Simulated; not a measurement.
CH7NSSi2 can be A, `N[SiH]1[SiH2]CS1`, or B, `NC(=S)[SiH2][SiH3]`.

Calculated with an electronic-structure code (gas phase, PBE0-D4/def2-TZVP geometries, no zero-point term in ΔE). CCSD(T)/CBS adds triple-zeta CCSD(T) − MP2 to the extrapolated MP2 energy (def2 sets, frozen cores). DFT in def2-TZVPP. B3LYP here is the variant with VWN-RPA as its local correlation; programs differ in this. One conformer a species, not always the lowest.

Question: Which is lower in electronic energy at CCSD(T)/CBS, and by how much? (Estimate.)

Answer: The calculation gave: A, by 40.8 kcal/mol.

Question: Give E(B) − E(A) in kcal/mol with B3LYP-D4, r2SCAN-D4, PBE-D4, MP2/def2-TZVPP, HF/def2-TZVPP, CCSD(T)/def2-TZVPP, CCSD/def2-TZVPP. (Estimate.)

Answer: the program gave: B3LYP-D4 34.9, r2SCAN-D4 37.5, PBE-D4 35.8, MP2/def2-TZVPP 41.8, HF/def2-TZVPP 36.9, CCSD(T)/def2-TZVPP 38.8, CCSD/def2-TZVPP 39.8. None reverses the order clearly.

Largest T1 diagnostic: 0.017.

In def2-TZVPP, CCSD(T) changes the Hartree–Fock value by +1.9 kcal/mol (the triples alone add −1.0 kcal/mol) and MP2 changes it by +4.9 kcal/mol. From PBE to PBE0 (25 % exact exchange), in def2-TZVPP and without D4, E(B) − E(A) moves by +4.2 kcal/mol.

Wall-clock times of runs on species here (12 atoms): PBE-D4/def2-TZVPP single point (2 runs), 2.8 to 3.6 s each; CCSD(T)/def2-TZVPP single point (2 runs), 3.1 to 3.8 min each. They ran on 4 threads of Arm Neoverse V1 or Arm Neoverse V2. The hosts were shared, so the times are rough. The program was a development build.
